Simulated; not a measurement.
Task: The mean radii <r> (bohr) of the occupied orbitals of an atom or ion are listed with their occupations. All-electron calculation, Dirac Kohn-Sham, BLYP, spin-unpolarised, spherical densities, point nucleus. Program: a radial shooting solver on a logarithmic mesh with Libxc functionals.

orbital      occ.      <r>
1s1/2           2  0.01177
2s1/2           2  0.04852
2p1/2           2  0.03875
2p3/2           4  0.05031
3s1/2           2   0.1271
3p1/2           2   0.1188
3p3/2           4   0.1395
3d3/2           4   0.1196
3d5/2           6   0.1255
4s1/2           2   0.2741
4p1/2           2   0.2711
4p3/2           4   0.3103
4d3/2           4   0.3037
4d5/2           6   0.3148
4f5/2           6   0.2970
4f7/2           8   0.3023
5s1/2           2   0.5549
5p1/2           2   0.5710
5p3/2           4   0.6516
5d3/2           4   0.7070
5d5/2           6   0.7335
6s1/2           2    1.179
6p1/2           2    1.287
6p3/2           4    1.506
5f5/2     3.85714   0.9476
5f7/2     5.14286   0.9697
6d3/2         0.8    1.978
6d5/2         1.2    2.067
7p1/2    0.333333    3.062
7p3/2    0.666667    3.484

Name the element and its charge. Open shells, if any, are shared by 2j + 1.

Result: Z = 101, mendelevium, charge +3: Md3+ in [Rn] 5f9 6d2 7p1. The 1s radius gives Z: for a bare nucleus <r> = (2 gamma + 1)/(2Z) with gamma = sqrt(1 - (Z/c)^2), 0.01164 bohr for Z = 101, and screening makes it slightly larger (0.01177 here). The occupations add up to 98, and the charge is Z minus that.

The run behind this took 0.28 s of wall time on one thread (processor not recorded).
